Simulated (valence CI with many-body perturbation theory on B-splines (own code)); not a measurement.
# E1 transitions of Cn LXXXI

Calculated by configuration interaction combined with many-body perturbation theory (CI+MBPT): four valence electrons over a frozen Dirac-Fock core [Ar] 3d10, radial functions for each j: 11 s, 11 p, 9 d, 7 f, 5 g, 2 h, 1 i, with the one-electron correlation potential Σ1, the two-electron term Σ2, the three-electron term Σ3, Breit, model QED; selected CI, second order for the rest (own B-spline code, finite nucleus).

The last digits are not significant, and no measured levels were compared; by estimate large intervals hold to a few tenths of a per cent, small ones and those within an open d or f shell to about a per cent. The start configuration was taken from a lighter ion of the sequence.

Lines 51 to 100 of 264 in falling wavelength, among levels below 2695.8 eV, chosen from the strongest by gf and those to the six lowest levels. Wavelengths and rates use the calculated energies. Electric multipoles are in the length gauge, E1 and E2 with the static RPA response of the core. Weak lines are less certain than strong ones. Lines between different terms over intervals too small for the method are left out, as are lines whose strength nearly cancels. The highest levels of a list are the least certain.

Levels are named by their leading jj configuration (3d3/2^4 stands for four electrons in 3d with j = 3/2), which in mixed levels can hold well under half, so a name can repeat and another be missing. Letters in brackets count levels of one name in rising energy.

```tsv
λ vac (nm)	Upper	Lower	A (s⁻¹)	log gf	Branch %
5.219	(4p1/2^2 4p3/2 4d3/2) J=3	(4s 4p1/2 4p3/2 4d3/2) J=4	1.71e+11	-0.31	0.8
5.154	(4p1/2^2 4p3/2 4d3/2) J=2	(4s 4p1/2 4p3/2 4d3/2) J=3 [a]	1.15e+11	-0.64	1.0
4.937	(4p1/2^2 4p3/2^2) J=2	(4s 4p1/2 4p3/2^2) J=2 [a]	4.93e+10	-1.05	0.2
4.824	(4p1/2^2 4p3/2 4d3/2) J=1	(4s 4p1/2 4p3/2 4d3/2) J=2 [a]	1.11e+11	-0.93	0.7
4.545	(4s 4p1/2^2 4d3/2) J=1	(4s 4p1/2^2 4p3/2) J=1	7.39e+10	-1.16	37.0
4.525	(4s 4p1/2 4p3/2 4d3/2) J=2 [a]	(4s 4p1/2 4p3/2^2) J=3	6.37e+10	-1.01	1.0
4.421	(4s 4p1/2^2 4d3/2) J=2	(4s 4p1/2^2 4p3/2) J=1	1.62e+10	-1.62	7.7
4.391	(4s 4p1/2 4p3/2 4d3/2) J=2 [b]	(4s 4p1/2 4p3/2^2) J=2 [b]	7.00e+10	-0.99	0.3
4.336	(4p1/2^2 4p3/2 4d3/2) J=2	(4p1/2^2 4p3/2^2) J=2	7.79e+10	-0.96	0.7
4.307	(4s^2 4p1/2 4d3/2) J=2	(4s^2 4p1/2 4p3/2) J=2	6.78e+10	-1.03	94.0
4.207	(4s^2 4p1/2 4d3/2) J=2	(4s^2 4p1/2 4p3/2) J=1	4.35e+09	-2.24	6.0
4.174	(4s 4p1/2^2 4d3/2) J=1	(4s 4p1/2^2 4p3/2) J=2	2.16e+10	-1.77	10.8
4.069	(4s 4p1/2^2 4d3/2) J=2	(4s 4p1/2^2 4p3/2) J=2	7.79e+10	-1.01	37.0
3.898	(4s^2 4d3/2 4d5/2) J=4	(4s^2 4p3/2 4d5/2) J=4	4.62e+10	-1.02	0.2
3.756	(4s^2 4p1/2 4d3/2) J=1	(4s^2 4p1/2 4p3/2) J=1	5.02e+10	-1.50	0.1
3.390	(4s 4p1/2^2 4f7/2) J=3	(4s 4p1/2^2 4d5/2) J=2	6.85e+11	-0.08	78.2
3.364	(4s^2 4p1/2 4f7/2) J=3	(4s^2 4p1/2 4d5/2) J=3	6.30e+10	-1.13	7.2
3.356	(4s^2 4p1/2 4f7/2) J=4	(4s^2 4p1/2 4d5/2) J=3	6.95e+11	0.02	99.9
3.341	(4s^2 4p1/2 4f7/2) J=3	(4s^2 4p1/2 4d5/2) J=2	8.13e+11	-0.02	92.4
3.326	(4s 4p1/2^2 4f7/2) J=4	(4s 4p1/2^2 4d5/2) J=3	6.31e+11	-0.03	82.0
3.124	(4s 4p1/2^2 4d5/2) J=3	(4s^2 4p1/2 4d3/2) J=2	6.91e+08	-3.15	0.0
3.014	(4s 4p1/2^2 4d5/2) J=2	(4s^2 4p1/2 4d3/2) J=2	1.90e+09	-2.89	0.1
2.745	(4s 4p1/2 4p3/2 4d5/2) J=1 [a]	(4s 4p1/2 4p3/2^2) J=1 [b]	3.63e+11	-0.91	12.3
2.701	(4s 4p1/2 4p3/2 4d5/2) J=2 [b]	(4s 4p1/2 4p3/2^2) J=2 [b]	8.00e+11	-0.36	10.1
2.696	(4s 4p1/2 4p3/2 4d5/2) J=2 [b]	(4s 4p1/2 4p3/2^2) J=1 [a]	2.32e+11	-0.90	2.9
2.662	(4s^2 4p3/2 4f5/2) J=3	(4s^2 4p3/2 4d3/2) J=3	6.16e+11	-0.34	2.7
2.657	(4s 4p1/2 4p3/2 4d5/2) J=1 [b]	(4s 4p1/2 4p3/2^2) J=1 [b]	4.41e+11	-0.85	3.2
2.640	(4s 4p1/2 4p3/2 4d5/2) J=1 [b]	(4s 4p1/2 4p3/2^2) J=2 [b]	3.46e+11	-0.97	2.5
2.639	(4s 4p1/2 4p3/2 4d5/2) J=3 [a]	(4s 4p1/2 4p3/2^2) J=3	1.35e+11	-1.01	3.9
2.632	(4s 4p1/2 4p3/2 4d5/2) J=1 [a]	(4s 4p1/2 4p3/2^2) J=0	7.84e+11	-0.61	26.5
2.630	(4s 4p1/2^2 4d5/2) J=2	(4s 4p1/2^2 4p3/2) J=1	1.82e+12	-0.03	79.5
2.618	(4s^2 4p3/2 4d5/2) J=2	(4s^2 4p3/2^2) J=2	1.55e+12	-0.10	94.3
2.614	(4s^2 4p1/2 4f5/2) J=2	(4s^2 4p1/2 4d3/2) J=1	1.20e+12	-0.21	77.0
2.601	(4s^2 4p1/2 4d5/2) J=2	(4s^2 4p1/2 4p3/2) J=2	2.92e+11	-0.83	11.6
2.598	(4s 4p1/2 4p3/2 4d5/2) J=3 [b]	(4s 4p1/2 4p3/2^2) J=3	1.47e+12	0.02	20.9
2.597	(4s 4p1/2 4p3/2 4d5/2) J=2 [a]	(4s 4p1/2 4p3/2^2) J=2 [a]	1.50e+12	-0.12	24.7
2.596	(4s 4p1/2 4p3/2 4d5/2) J=1 [c]	(4s 4p1/2 4p3/2^2) J=1 [b]	5.16e+11	-0.81	4.1
2.594	(4s 4p1/2 4p3/2 4d5/2) J=0	(4s 4p1/2 4p3/2^2) J=1 [b]	2.17e+12	-0.66	42.0
2.587	(4s^2 4p1/2 4d5/2) J=3	(4s^2 4p1/2 4p3/2) J=2	2.10e+12	0.17	100.0
2.583	(4s 4p1/2 4p3/2 4d5/2) J=2 [c]	(4s 4p1/2 4p3/2^2) J=1 [b]	4.47e+11	-0.65	1.9
2.576	(4s 4p1/2^2 4d5/2) J=3	(4s 4p1/2^2 4p3/2) J=2	2.00e+12	0.15	95.0
2.575	(4s 4p1/2 4p3/2 4d5/2) J=1 [c]	(4s 4p1/2 4p3/2^2) J=1 [a]	1.92e+12	-0.24	15.3
2.573	(4s 4p1/2 4p3/2 4d5/2) J=4 [b]	(4s 4p1/2 4p3/2^2) J=3	1.21e+12	0.03	20.0
2.573	(4s 4p1/2 4p3/2 4d5/2) J=0	(4s 4p1/2 4p3/2^2) J=1 [a]	7.60e+11	-1.12	14.7
2.567	(4s 4p1/2 4p3/2 4d5/2) J=2 [c]	(4s 4p1/2 4p3/2^2) J=2 [b]	4.31e+11	-0.67	1.8
2.565	(4s^2 4p3/2 4d5/2) J=1	(4s^2 4p3/2^2) J=0	2.41e+12	-0.15	84.1
2.564	(4s^2 4p1/2 4d5/2) J=2	(4s^2 4p1/2 4p3/2) J=1	2.22e+12	0.04	88.4
2.562	(4s 4p1/2 4p3/2 4d5/2) J=2 [c]	(4s 4p1/2 4p3/2^2) J=1 [a]	1.35e+12	-0.18	5.7
2.562	(4s 4p1/2 4p3/2 4d5/2) J=2 [b]	(4s 4p1/2 4p3/2^2) J=3	4.41e+11	-0.66	5.5
2.558	(4s 4p1/2 4p3/2 4d5/2) J=2 [d]	(4s 4p1/2 4p3/2^2) J=1 [b]	2.47e+12	0.08	8.2
```

Task: How does gf follow from A for the line at 2.696 nm?

Result: gf = 1.4992 × (2J+1)_upper × A / σ², with σ = 3708776 cm⁻¹ and 2J+1 = 5: gf = 0.127.

Timing: the calculation behind this took 3.8 min of wall time on one thread of Arm Neoverse V1. The host was shared, so the time is rough.
